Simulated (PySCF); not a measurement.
CH4O4Si.
Atom-mapped SMILES: `[O:1]=[CH:2][O:3][SiH:4]([OH:5])[OH:6]` (hydrogens: H7 on C2; H8 on Si4; H9 on O5; H10 on O6)

The same species was optimised twice, with GFN2-xTB and with PBE0-D3(BJ)/def2-SVP (PySCF), and the same property calculations (PySCF, gas phase) were run on both structures.

| coordinate | GFN2-xTB | PBE0-D3(BJ)/def2-SVP | change |
| --- | --- | --- | --- |
| Si4–O6 (Å) | 1.602 | 1.637 | +0.035 |
| O3–Si4 (Å) | 1.692 | 1.726 | +0.034 |
| Si4–O5 (Å) | 1.615 | 1.637 | +0.022 |
| C2–O3 (Å) | 1.303 | 1.320 | +0.017 |
| O1=C2 (Å) | 1.199 | 1.206 | +0.007 |
| C2–O3–Si4 (°) | 124.0 | 126.4 | +2.4 |
| O3–Si4–O5 (°) | 108.9 | 106.9 | -2.0 |
| O3–Si4–O6 (°) | 107.0 | 108.4 | +1.4 |
| O5–Si4–O6 (°) | 111.1 | 112.3 | +1.2 |
| O1–C2–O3 (°) | 126.0 | 125.9 | -0.1 |
| O1–C2–O3–Si4 (°) | 1 | 3 | +2 |
| C2–O3–Si4–O5 (°) | -38 | -16 | +22 |

Rotational constants: A = 6110, B = 2187, C = 1731 MHz (GFN2-xTB) against A = 5847, B = 2151, C = 1724 MHz (PBE0-D3(BJ)/def2-SVP). Point groups within 0.08 Å: C1 and C1.

On the GFN2-xTB structure: HOMO (eV) -8.61 [PBE0/pcSseg-1]; LUMO (eV) -0.28 [PBE0/pcSseg-1]; dipole (D) 1.55 [PBE0/pcSseg-1]; GIAO shielding of O1 (ppm) -108.2 [PBE0/pcSseg-1]; GIAO shielding of C2 (ppm) 20.2 [PBE0/pcSseg-1]; GIAO shielding of O3 (ppm) 89.9 [PBE0/pcSseg-1]; GIAO shielding of Si4 (ppm) 404.0 [PBE0/pcSseg-1]; GIAO shielding of O5/O6 (mean) (ppm) 277.4 [PBE0/pcSseg-1].

What do these properties become on the PBE0-D3(BJ)/def2-SVP structure?

| property | level | on GFN2-xTB | on PBE0-D3(BJ)/def2-SVP | change |
| --- | --- | --- | --- | --- |
| HOMO (eV) | PBE0/pcSseg-1 | -8.61 | -8.84 | -0.23 |
| LUMO (eV) | PBE0/pcSseg-1 | -0.28 | -0.53 | -0.25 |
| dipole (D) | PBE0/pcSseg-1 | 1.55 | 1.60 | +0.05 |
| energy, GFN2-xTB geometry as zero (kcal/mol) | PBE0/pcSseg-1 | 0.0 | -1.6 | -1.6 |
| GIAO shielding of O1 (ppm) | PBE0/pcSseg-1 | -108.2 | -101.8 | +6.4 |
| GIAO shielding of C2 (ppm) | PBE0/pcSseg-1 | 20.2 | 16.6 | -3.6 |
| GIAO shielding of O3 (ppm) | PBE0/pcSseg-1 | 89.9 | 87.4 | -2.5 |
| GIAO shielding of Si4 (ppm) | PBE0/pcSseg-1 | 404.0 | 394.6 | -9.4 |
| GIAO shielding of O5/O6 (mean) (ppm) | PBE0/pcSseg-1 | 277.4 | 262.5 | -14.9 |

The heavy atoms differ by 0.188 Å rms after alignment. Among bonds between heavy atoms O3–Si4 and Si4–O6 change most and about equally (+0.034 to +0.035 Å). Changes are differences of the printed values. Neither structure is proved a minimum here.

The values belong to the conformer `[O:1]=[CH:2][O:3][SiH:4]([OH:5])[OH:6]`: O1–C2–O3–Si4 3°, C2–O3–Si4–O5 -16°, H–O5–Si4–O3 17°, H–O6–Si4–O3 82°.

Wall time of the runs with 10 atoms in the input: PBE0/pcSseg-1 NMR shielding (2 runs), 11 to 17 s each; PBE0-D3(BJ)/def2-SVP geometry optimisation, 91 s. They ran on one thread (processor not recorded). The times give a sense of scale, and aren't a controlled comparison.
